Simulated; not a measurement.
Reaction (formal exchange of groups at a C–O bond): `C=COc1ccccc1` + `[Cl][SnH3]` → `C=[CH][SnH2][Cl]` + `Oc1ccccc1`

Isolated molecules relaxed with PBE0-D4/def2-TZVP; ΔE leaves out vibrations. CBS: MP2 limit from def2 TZ/QZ plus the TZ coupled-cluster correction, frozen cores. Functionals use def2-TZVPP. def2 core potentials past Kr. For Sn outer-core shells are correlated without core-valence functions, which leaves a few kJ/mol of doubt a bond. One conformer a species, not always the lowest.

```tsv
level	ΔE (kJ/mol)
r2SCAN0-D4	-39.6
PBE	-38.4
r2SCAN	-38.6
PBE0	-40.3
r2SCANh	-39.4
CAM-B3LYP	-35.0
MP2/def2-TZVPP	-53.3
CCSD/CBS(def2)	-54.0
```

Q: What does CCSD(T)/CBS give? (Estimate.)

A: Computed: -53.8 kJ/mol. The listed levels differ from it by 14.2, 15.4, 15.2, 13.5, 14.4, 18.8, 0.5, -0.2 kJ/mol.

Largest T1 diagnostic among the species: 0.012.

In def2-TZVPP, CCSD(T) changes the Hartree–Fock value by −7.3 kJ/mol (the triples alone add +0.2 kJ/mol) and MP2 changes it by −12.7 kJ/mol. At CCSD(T), def2-SVP lies +23.2 kJ/mol from the extrapolated value and def2-TZVPP +6.0 kJ/mol.

CCSD(T)/CBS has its own doubt, a few kJ/mol and more with outer-core shells, so smaller differences from it don't rank the levels.

Wall-clock times of runs on species here: PBE0-D4/def2-TZVP vibrational analysis (3 runs), 15 to 77 s each. They ran on 2 to 4 threads of AMD EPYC 7R13 or Intel Xeon Platinum 8488C (where recorded), plus one NVIDIA H100 GPU for one of the runs. Some shared hosts and GPUs; development build.
